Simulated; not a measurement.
One change: `[SiH3]OBC=S` becomes `[AlH2][BH]O[SiH3]`.

PBE0-D4/def2-TZVP geometries, multiplicity 1. Each molecule was computed in one conformer, which needn't be the lowest.

| property | `[SiH3]OBC=S` |
| --- | --- |
| HOMO–LUMO gap (B3LYP/def2-TZVPP) / eV | 2.94 |
| LUMO energy (B3LYP/def2-TZVPP) / eV | -3.30 |
| LUMO energy (PBE0/def2-TZVPP) / eV | -3.13 |
| LUMO energy (ωB97M-V/def2-TZVPP) / eV | -0.96 |
| ideal-gas entropy at 298 K and 1 bar (rigid rotor, harmonic PBE0-D4/def2-TZVP) / J/(mol·K) | 370 |
| HOMO–LUMO gap (PBE/def2-TZVPP) / eV | 1.19 |

Q: Give the same properties after the change, and the shifts. (An estimate is asked.)

A: The calculation gave: 
```
                                                                                  property  `[AlH2][BH]O[SiH3]`  shift
                                                     HOMO–LUMO gap (B3LYP/def2-TZVPP) / eV                 4.90   1.96
                                                       LUMO energy (B3LYP/def2-TZVPP) / eV                -1.78   1.52
                                                        LUMO energy (PBE0/def2-TZVPP) / eV                -1.57   1.56
                                                     LUMO energy (ωB97M-V/def2-TZVPP) / eV                 0.02   0.98
ideal-gas entropy at 298 K and 1 bar (rigid rotor, harmonic PBE0-D4/def2-TZVP) / J/(mol·K)                  359    -11
                                                       HOMO–LUMO gap (PBE/def2-TZVPP) / eV                 3.33   2.14
```

With PBE0 the HOMO falls by 0.38 eV and the LUMO rises by 1.56 eV, so the gap widens by about 1.94 eV. PBE moves the HOMO by -0.46 eV and ωB97M-V by -0.29 eV. Modes under 60 cm⁻¹, often nearly free rotors, make the harmonic entropy too high.

Positive LUMOs are unbound, so they and the gaps depend on the basis.

B3LYP here is the variant with VWN-RPA as its local correlation; programs differ in this.

Wall times of runs on species here (10 atoms): PBE0-D4/def2-TZVPP single point (2 runs), 1.5 to 2 s each; B97M-V/def2-TZVPP single point (2 runs), 3.4 to 5.5 s each; wB97M-V/def2-TZVPP single point (2 runs), 4.8 to 7.5 s each; PBE0-D4/def2-TZVP relaxation (2 runs), 30 s to 1.7 min each; PBE0-D4/def2-TZVP vibrational analysis (2 runs), 68 to 90 s each. They ran on 2 to 4 threads of Intel Xeon 6975P-C. The hosts were shared, and the program was a development build.
